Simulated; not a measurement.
```xyz
10

O    -2.201    0.997    0.830
C    -1.089    0.680    0.527
C    -0.698   -0.534   -0.362
C     0.844   -0.554   -0.395
Al    0.912    1.085    0.703
H    -1.149   -1.437    0.062
H    -1.149   -0.380   -1.349
H     1.270   -1.445    0.072
H     1.261   -0.494   -1.401
H     1.998    2.081    1.314
```

The species carries charge 0 and has multiplicity 1.

**Question.** List the B3LYP/def2-TZVPP orbital energies in eV. (An estimate is asked.)

**Answer.** The program gave: Occupied: -1524.61, -520.54, -278.74, -277.07, -276.39, -112.58, -73.33, -73.13, -73.10, -28.63, -21.28, -17.17, -14.79, -12.72, -12.56, -11.43, -10.74, -10.47, -9.74, -9.58, -7.57, -5.88. Lowest empty: -2.51, -0.19, -0.03, 0.08, 1.20, 2.12, 2.32, 2.66.

B3LYP here is the variant with VWN-RPA as its local correlation; programs differ in this.
